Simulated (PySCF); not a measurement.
Isomers of C5H10F2O2, mass 140.065 u with the commonest isotopes. Theory: PBE0/pcSseg-1 in PySCF (dipole) on a GFN2-xTB geometry, gas phase. One conformer each, none proved a minimum here; rigid rotors.

Question: Order these by radius of gyration √(Σ m r²/M), largest first.
A. `[CH3:1][O:2][C@@H:3]([F:4])[C@H:5]([CH2:6][F:7])[O:8][CH3:9]` with C1–O2–C3–F4 66°, O2–C3–C5–C6 -79°, C3–C5–C6–F7 157°, C3–C5–O8–C9 -168°
B. `[CH3:1][CH2:2][O:3][CH2:4][O:5][C:6]([CH3:7])([F:8])[F:9]` with C1–C2–O3–C4 174°, C2–O3–C4–O5 69°, O3–C4–O5–C6 -179°, C4–O5–C6–C7 -177°
C. `[CH3:1][O:2][CH:3]([CH2:4][CH:5]([F:6])[F:7])[O:8][CH3:9]` with C1–O2–C3–C4 85°, O2–C3–C4–C5 -178°, C3–C4–C5–F6 -178°, O2–C3–O8–C9 65°

Answer: B (2.363 Å), C (2.246 Å), A (2.189 Å).

Question: Order these by out-of-plane moment Σ m c² = (Ia + Ib − Ic)/2, smallest first.
A. `[CH3:1][O:2][C@@H:3]([F:4])[C@H:5]([CH2:6][F:7])[O:8][CH3:9]` with C1–O2–C3–F4 66°, O2–C3–C5–C6 -79°, C3–C5–C6–F7 157°, C3–C5–O8–C9 -168°
B. `[CH3:1][CH2:2][O:3][C@H:4]([CH3:5])[O:6][CH:7]([F:8])[F:9]` with C1–C2–O3–C4 -88°, C2–O3–C4–C5 -171°, O3–C4–O6–C7 -152°, C4–O6–C7–F8 -85°
C. `[CH3:1][O:2][CH:3]([CH2:4][CH:5]([F:6])[F:7])[O:8][CH3:9]` with C1–O2–C3–C4 85°, O2–C3–C4–C5 -178°, C3–C4–C5–F6 -178°, O2–C3–O8–C9 65°
D. `[CH3:1][CH2:2][O:3][CH2:4][C:5]([F:6])([F:7])[O:8][CH3:9]` with C1–C2–O3–C4 -166°, C2–O3–C4–C5 -68°, O3–C4–C5–F6 79°, C4–C5–O8–C9 180°
E. `[CH3:1][CH2:2][O:3][CH2:4][O:5][C:6]([CH3:7])([F:8])[F:9]` with C1–C2–O3–C4 174°, C2–O3–C4–O5 69°, O3–C4–O5–C6 -179°, C4–O5–C6–C7 -177°

Answer: B (19.14 u·Å²), D (53.24 u·Å²), E (55.35 u·Å²), C (57.57 u·Å²), A (63.98 u·Å²).

Question: Order these by rotational constant C, smallest first.
A. `[CH3:1][O:2][C@@H:3]([F:4])[C@H:5]([CH2:6][F:7])[O:8][CH3:9]` with C1–O2–C3–F4 66°, O2–C3–C5–C6 -79°, C3–C5–C6–F7 157°, C3–C5–O8–C9 -168°
B. `[CH3:1][CH2:2][O:3][CH2:4][O:5][C:6]([CH3:7])([F:8])[F:9]` with C1–C2–O3–C4 174°, C2–O3–C4–O5 69°, O3–C4–O5–C6 -179°, C4–O5–C6–C7 -177°
C. `[CH3:1][O:2][CH:3]([CH2:4][CH:5]([F:6])[F:7])[O:8][CH3:9]` with C1–O2–C3–C4 85°, O2–C3–C4–C5 -178°, C3–C4–C5–F6 -178°, O2–C3–O8–C9 65°
D. `[CH3:1][CH2:2][O:3][CH2:4][C:5]([F:6])([F:7])[O:8][CH3:9]` with C1–C2–O3–C4 -166°, C2–O3–C4–C5 -68°, O3–C4–C5–F6 79°, C4–C5–O8–C9 180°

Answer: B (695.7 MHz), C (778.3 MHz), D (810.7 MHz), A (831.9 MHz).

```tsv
SMILES	point group	Ia (u·Å²)	Ib (u·Å²)	Ic (u·Å²)	κ	μa (D)	μb (D)	μc (D)
CO[C@@H](F)[C@H](CF)OC	C1	202.58	532.85	607.48	-0.86	1.36	0.93	1.05
COC(CC(F)F)OC	C1	226.11	538.33	649.30	-0.78	2.48	0.27	0.89
CCOCOC(C)(F)F	C1	134.49	702.64	726.42	-0.98	0.77	1.45	0.21
CCOCC(F)(F)OC	C1	122.88	606.97	623.37	-0.99	1.22	0.31	0.94
CCO[C@H](C)OC(F)F	C1	229.51	454.66	645.90	-0.54	1.80	0.56	2.39
```

Cost: 5 timed runs behind this (PBE0/pcSseg-1 NMR shielding; inputs of 19 atoms) needed 41 to 75 s of wall time each (median 63 s), on one thread of Arm Neoverse N1 (where recorded). Some hosts were shared with other jobs.
